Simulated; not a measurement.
**What each rung costs, and what it gives**

Saddle point of CH4BCl2F, closed shell (CH₃BCl₂ ([CH3][B]([Cl])[Cl]) + HF → BCl₂F ([F][B]([Cl])[Cl]) + CH₄; bonds formed: B1–F6, C2–H5; bonds broken: B1–C2, H5–F6), PBE0-D4/def2-TZVP structure:

```json
{"atom": "B1", "x (Å)": "-0.8247", "y (Å)": "0.0496", "z (Å)": "-0.1177"}
{"atom": "C2", "x (Å)": "0.8968", "y (Å)": "0.0845", "z (Å)": "-0.0717"}
{"atom": "Cl3", "x (Å)": "-1.4373", "y (Å)": "-0.8655", "z (Å)": "-1.5156"}
{"atom": "Cl4", "x (Å)": "-1.5348", "y (Å)": "1.6449", "z (Å)": "0.2250"}
{"atom": "H5", "x (Å)": "0.0920", "y (Å)": "-0.5871", "z (Å)": "0.8523"}
{"atom": "F6", "x (Å)": "-0.9751", "y (Å)": "-0.8621", "z (Å)": "1.1887"}
{"atom": "H7", "x (Å)": "1.4466", "y (Å)": "-0.8294", "z (Å)": "-0.3130"}
{"atom": "H8", "x (Å)": "1.3890", "y (Å)": "0.6578", "z (Å)": "0.7187"}
{"atom": "H9", "x (Å)": "0.9476", "y (Å)": "0.7074", "z (Å)": "-0.9668"}
```

Barriers are electronic and count from the start structure reached by relaxing down the imaginary mode.

Computed with an electronic-structure code (basis: as named in each row); correlated methods freeze the cores. B3LYP uses VWN-RPA correlation. Extrapolation: Hartree–Fock as exp(−7.88 √X), correlation as X^−2.97.

Times are rough, for one single point on 4 threads of a shared host (Arm Neoverse V1).

The estimate by CCSD(T) at an estimated basis limit (MP2 extrapolated from triple and quadruple zeta, plus CCSD(T) − MP2 in triple zeta) is 1.449 eV.

| method | basis | time (s) | barrier (eV) | method less estimate |
| --- | --- | --- | --- | --- |
| HF | STO-3G | under 1 | 1.499 | 0.050 |
| PBE-D4 | STO-3G | under 1 | -0.648 | -2.097 |
| SPW92 | def2-SVP | under 1 | 0.289 | -1.160 |
| PBE-D4 | def2-SVP | under 1 | 0.722 | -0.727 |
| B3LYP-D4 | 6-31G | under 1 | 1.084 | -0.365 |
| PBE0-D4 | def2-SVP | 1 | 0.947 | -0.502 |
| SPW92 | def2-TZVPP | 1 | 0.723 | -0.726 |
| PBE-D4 | def2-TZVPP | 2 | 1.116 | -0.333 |
| BLYP-D4 | def2-TZVPP | 2 | 1.356 | -0.093 |
| BHLYP-D4 | def2-TZVPP | 2 | 1.609 | 0.160 |
| B3LYP-D4 | def2-TZVPP | 3 | 1.440 | -0.009 |
| CAM-B3LYP-D4 | def2-TZVPP | 3 | 1.383 | -0.066 |
| PBE0-D4 | def2-TZVPP | 3 | 1.254 | -0.195 |
| CCSD(T) | def2-SVP | 4 | 1.341 | -0.108 |
| r2SCAN-D4 | def2-TZVPP | 4 | 1.179 | -0.270 |
| wB97M-V | def2-SVP | 4 | 0.952 | -0.497 |
| r2SCAN0-D4 | def2-TZVPP | 4 | 1.290 | -0.159 |
| B2PLYP | def2-TZVPP | 5 | 1.453 | 0.004 |
| PBE-QIDH | def2-TZVPP | 5 | 1.336 | -0.113 |
| RPA on PBE | def2-TZVPP | 5 | 1.409 | -0.040 |
| wB97X-V | def2-TZVPP | 7 | 1.324 | -0.125 |
| wB97M-V | def2-TZVPP | 8 | 1.304 | -0.145 |
| B97M-V | def2-TZVPP | 8 | 1.380 | -0.069 |
| MP2 | def2-QZVPP | 18 | 1.349 | -0.100 |
| CCSD(T) | def2-TZVPP | 120 | 1.434 | -0.015 |

All methods are single points on the PBE0-D4 structures; a negative value means that the method puts the saddle structure below the start.

No T1 diagnostic of these runs exceeds 0.011.

Labels in which every atom is bracketed show which atoms are joined, not bond orders.
